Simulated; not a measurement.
Rg, 111 electrons, occupied as [Rn] 5f14 6d10 6f1 (a chosen configuration; the ground configuration is not known).

Calculated with a radial shooting solver on a logarithmic mesh with Libxc functionals: scalar-relativistic Kohn-Sham, AM05, spin-polarised, spherical densities, point nucleus; open shells are filled with parallel spins first (spin-orbit coupling, left out, can overturn this in heavy ions).

Energy parts (eV):
total: -1249088.21
kinetic: 1669595.83
electron-nucleus: -3345862.50
Hartree: 444941.51
exchange-correlation: -17763.06

Orbitals (lengths in bohr, moments of r in powers of bohr; r(max) is where P^2 peaks; r(90%) holds 90 % of the orbital's charge):
orbital  occ.  eigenvalue (eV)    r(max)  r(90%)
1s up       1        -188827.1  0.005331  0.0189
1s down     1        -188827.1  0.005331  0.0189
2s up       1        -38282.90   0.03468  0.0659
2s down     1        -38282.90   0.03468  0.0659
2p up       3        -28724.37   0.03226  0.0693
2p down     3        -28724.37   0.03226  0.0693
3s up       1        -10225.10    0.1005   0.161
3s down     1        -10225.10    0.1005   0.161
3p up       3        -7677.946    0.1093   0.178
3p down     3        -7677.946    0.1093   0.178
3d up       5        -6147.960   0.09051   0.169
3d down     5        -6147.960   0.09051   0.169
4s up       1        -2902.779    0.2229   0.332
4s down     1        -2902.779    0.2229   0.332
4p up       3        -2080.748    0.2501   0.376
4p down     3        -2080.748    0.2501   0.376
4d up       5        -1498.786    0.2528   0.397
4d down     5        -1498.786    0.2528   0.397
4f up       7        -953.8152    0.2130   0.390
4f down     7        -953.8152    0.2130   0.390
5s up       1        -746.3836    0.4447   0.646
5s down     1        -746.3836    0.4447   0.646
5p up       3        -473.7708    0.5109   0.755
5p down     3        -473.7708    0.5109   0.755
5d up       5        -262.9218    0.5627   0.869
5d down     5        -262.9218    0.5627   0.869
5f up       7         -70.0266    0.6262    1.10
5f down     7         -70.0266    0.6262    1.10
6s up       1        -134.6919    0.8867    1.33
6s down     1        -134.6919    0.8867    1.33
6p up       3         -63.2674     1.085    1.71
6p down     3         -63.2673     1.085    1.71
6d up       5         -13.2367     1.441    2.73
6d down     5         -13.2366     1.441    2.73
6f up       1          -0.4733     16.54    22.9

The highest occupied level is 6f up at -0.473 eV. Spin moment in Bohr magnetons: 1. Summed over all electrons, <r^2> = 375.3 bohr^2, which gives a Langevin (diamagnetic) susceptibility term of -297 x 10^-6 cm^3/mol.

Empty levels of this run are not shown, since the potential may be unsettled where no density lies.

The run behind this took 0.92 s (wall time) on one thread (processor not recorded).
